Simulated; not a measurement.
Values are calculated unless marked as measured or tabulated.
Q: Isoelectronic series with 65 electrons, each ion in its NIST ground configuration. Code: a radial shooting solver on a logarithmic mesh with Libxc functionals. Model: scalar-relativistic Kohn-Sham, PBE, spin-unpolarised, spherical densities, finite nucleus; Fermi nuclear charge, rms radius of each element as measured or else 0.836 A^(1/3) + 0.57 fm. Total energies (hartree) and mean radii <r> (bohr):

ion             configuration  E (hartree)      5p      5s
Bi18+  [Kr] 4d10 4f14 5s2 5p3  -21408.9158  0.8432  0.7732
Ra23+  [Kr] 4d10 4f14 5s2 5p3  -24756.4792  0.7414  0.6823
Np28+  [Kr] 4d10 4f14 5s2 5p3  -28418.2994  0.6622  0.6093
Lr38+  [Kr] 4d10 4f14 5s2 5p3  -36779.3912  0.5456  0.4982

Estimate the row of Cf33+ ([Kr] 4d10 4f14 5s2 5p3).

A: E (hartree) -32416.4327; 5p 0.5984; 5s 0.5491.

Run times: 5 timed runs behind this took 0.15 to 0.16 s of wall time each (median 0.15 s), on one thread (processor not recorded).
